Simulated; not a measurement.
Calculated with an electronic-structure code (gas phase, PBE0-D4/def2-TZVP geometries, no zero-point term in ΔE). CBS: MP2 limit from def2 TZ/QZ plus the TZ coupled-cluster correction, frozen cores. This one scheme is used for every species. DFT in def2-TZVPP. B3LYP here is the variant with VWN-RPA as its local correlation; programs differ in this. def2 core potentials past Kr. For Ta outer-core shells are correlated without core-valence functions, which leaves a few kJ/mol of doubt a bond. Each species was taken in one conformer, which may not be the lowest.

`[CH3][Ta]([NH2])(=[S])[Cl]` + HCl → `[CH3][Ta](=[S])([Cl])[Cl]` + NH₃  (ligand exchange at a Ta–N bond)

Problem. Is it downhill or uphill in electronic energy at CCSD(T)/CBS, and by how much? (Estimate.)

Solution. The program gave: Downhill: ΔE = -58.8 kJ/mol.

Problem. What do these levels give: PBE-D4, B3LYP-D4, BHLYP-D4, ωB97M-V, PBE-QIDH, revPBE, B3LYP, CCSD(T)/def2-SVP, HF/def2-TZVPP, HF/def2-QZVPP, MP2/def2-QZVPP, SCS-MP2/def2-QZVPP? (Best estimate.)

Solution. The program gave: PBE-D4 -60.1, B3LYP-D4 -59.8, BHLYP-D4 -62.2, ωB97M-V -57.6, PBE-QIDH -63.8, revPBE -61.5, B3LYP -59.3, CCSD(T)/def2-SVP -50.7, HF/def2-TZVPP -60.9, HF/def2-QZVPP -61.4, MP2/def2-QZVPP -67.8, SCS-MP2/def2-QZVPP -64.2 kJ/mol.

Largest T1 diagnostic among the species: 0.020.

At CCSD(T), def2-SVP lies +8.0 kJ/mol from the extrapolated value and def2-TZVPP +2.3 kJ/mol. Leaving LDA and LC-ωPBE aside and taking each functional with its dispersion term where it has one, the values, not all of them listed here, spread over 11.2 kJ/mol, from B97M-V to CAM-B3LYP-D4. LDA lies +6.2 kJ/mol from PBE without D4.

Wall times of runs on species here (2 to 10 atoms): PBE-D4/def2-TZVPP single point (4 runs), 0.25 to 43 s each on 2 to 4 threads, plus one NVIDIA H100 GPU for one of the runs; PBE0-D4/def2-TZVP vibrational analysis (4 runs), 1.5 s to 3.3 min each on 2 to 4 threads, plus one NVIDIA H100 GPU for one of the runs. They ran on AMD EPYC 7R13 or Arm Neoverse V1 (where recorded). Some hosts and some GPUs were shared, so the times are rough. The program was a development build.
